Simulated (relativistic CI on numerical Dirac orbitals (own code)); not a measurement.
# Line list: Electric-dipole lines, At62+

Calculated at this level of theory: Dirac-Coulomb-Breit CI, orbitals from a KLI potential per configuration, QED by a radiative potential, unscaled Slater integrals (own radial code, finite nucleus).

CI space (outside the closed core [Ne]): 3s2 3p6 3d5, 3s2 3p5 3d6, 3s2 3p4 3d7, 3s 3p6 3d6, 3p6 3d7, 3s 3p5 3d7, 3s2 3p6 3d4 4s, 3s2 3p6 3d4 4p, 3s2 3p4 3d6 4s, 3s2 3p5 3d5 4s, 3s2 3p6 3d4 4f, 3s2 3p6 3d3 4s2, 3s 3p6 3d5 4s. Levels of other configurations are missing.

```
λ vac (nm)                     Lower                       Upper   A (s⁻¹)        gf  Branching (%)
    1.1563    3s2 3p6 3d5 6S_5/2 [2]   3s2 3p5 3d6 4D°_7/2 [178]  4.06e+12  6.51e-01           25.2
    1.1594   3s2 3p6 3d5 2H_11/2 [4]   3s2 3p5 3d6 2G°_9/2 [184]  1.18e+13  2.38e+00           64.9
    1.1677    3s2 3p6 3d5 2G_9/2 [6]   3s2 3p5 3d6 2G°_9/2 [184]  4.93e+12  1.01e+00           27.1
    1.1701    3s2 3p6 3d5 2F_7/2 [8]   3s2 3p5 3d6 2D°_5/2 [190]  1.04e+13  1.28e+00           58.9
    1.1710    3s2 3p6 3d5 4G_7/2 [3]   3s2 3p5 3d6 4D°_7/2 [178]  4.96e+12  8.15e-01           30.7
    1.1806    3s2 3p6 3d5 2G_9/2 [6]   3s2 3p5 3d6 4D°_7/2 [178]  4.87e+12  8.14e-01           30.2
    2.1388    3s2 3p6 3d5 4G_7/2 [3]    3s2 3p5 3d6 2D°_5/2 [83]  2.70e+12  1.11e+00           76.9
    2.1430    3s2 3p6 3d5 6S_5/2 [2]    3s2 3p5 3d6 4D°_3/2 [77]  1.90e+12  5.25e-01           68.7
    2.1445   3s2 3p6 3d5 2H_11/2 [4]    3s2 3p5 3d6 2G°_9/2 [82]  2.08e+12  1.43e+00           62.4
    2.1447    3s2 3p6 3d5 2F_7/2 [8]    3s2 3p5 3d6 2F°_5/2 [88]  1.63e+12  6.76e-01           49.7
    2.1505    3s2 3p6 3d5 2G_9/2 [6]    3s2 3p5 3d6 2F°_7/2 [84]  3.04e+12  1.68e+00           90.7
    2.1509   3s2 3p6 3d5 4D_7/2 [13]   3s2 3p5 3d6 4P°_5/2 [122]  2.05e+12  8.55e-01           64.2
    2.1517  3s2 3p6 3d5 4G_11/2 [12]   3s2 3p5 3d6 2H°_9/2 [121]  2.02e+12  1.40e+00           66.1
    2.1591    3s2 3p6 3d5 2D_5/2 [7]    3s2 3p5 3d6 2D°_3/2 [86]  2.33e+12  6.52e-01           71.4
    2.1628  3s2 3p6 3d5 2I_13/2 [15]  3s2 3p5 3d6 2H°_11/2 [125]  2.89e+12  2.43e+00           86.4
    2.1646   3s2 3p6 3d5 4G_9/2 [14]   3s2 3p5 3d6 2F°_7/2 [120]  2.20e+12  1.23e+00           72.3
    2.1655    3s2 3p6 3d5 2D_5/2 [1]    3s2 3p5 3d6 2P°_3/2 [46]  2.85e+12  8.00e-01           98.6
    2.1703    3s2 3p6 3d5 2D_5/2 [1]    3s2 3p5 3d6 2D°_5/2 [45]  3.19e+12  1.35e+00           98.8
    2.1730    3s2 3p6 3d5 2G_9/2 [6]    3s2 3p5 3d6 2G°_9/2 [82]  9.75e+11  6.90e-01           29.2
    2.1960  3s2 3p6 3d5 2H_11/2 [30]   3s2 3p5 3d6 2G°_9/2 [149]  2.60e+12  1.88e+00           88.2
    2.1972    3s2 3p6 3d5 6S_5/2 [2]    3s2 3p5 3d6 2F°_5/2 [68]  1.07e+12  4.66e-01           85.5
    2.2022    3s2 3p6 3d5 4G_7/2 [3]    3s2 3p5 3d6 2F°_7/2 [75]  9.97e+11  5.80e-01           58.5
    2.2030   3s2 3p6 3d5 2H_11/2 [4]   3s2 3p5 3d6 2H°_11/2 [76]  2.54e+12  2.21e+00           95.9
    2.2114   3s2 3p6 3d5 2H_11/2 [4]    3s2 3p5 3d6 2G°_9/2 [74]  7.35e+11  5.39e-01           33.2
    2.2417    3s2 3p6 3d5 2G_9/2 [6]    3s2 3p5 3d6 2G°_9/2 [74]  1.19e+12  8.99e-01           54.0
    2.2465    3s2 3p6 3d5 4G_7/2 [3]    3s2 3p5 3d6 4D°_7/2 [69]  9.03e+11  5.47e-01           71.4
    2.2509    3s2 3p6 3d5 2F_7/2 [8]    3s2 3p5 3d6 2G°_7/2 [79]  1.46e+12  8.89e-01           84.8
    2.2664    3s2 3p6 3d5 2D_5/2 [1]    3s2 3p5 3d6 4D°_7/2 [42]  9.83e+11  6.06e-01           96.4
    2.2799  3s2 3p6 3d5 4G_11/2 [12]  3s2 3p5 3d6 4G°_11/2 [107]  1.28e+12  1.20e+00           89.4
    2.2877  3s2 3p6 3d5 2I_13/2 [15]  3s2 3p5 3d6 2I°_13/2 [109]  1.37e+12  1.51e+00           91.3
```

Terms are leading LS components. Brackets give the number of a level in order of energy, since labels repeat. The list gives strong lines, with weight on those to low levels, without lines whose two gauges differ by over a factor of 2.5, among the lowest 200 of 2800 levels, so that lines to higher ones, which can be the strongest, are missing. Levels whose partners in the same complex of configurations lie outside the list can be far off, and so can their lines. Rates are taken at the computed energies, electric ones in the length gauge.

At this charge energies of transitions that change n are usually good to better than 1 %, and those within a shell (Δn = 0) to a few per cent.

LS names give the leading component of a level, which can be under half, so a name can repeat, a term be missing and a line seem to break the LS rules.

The run behind this took 1.9 s of wall time on one thread (processor not recorded).
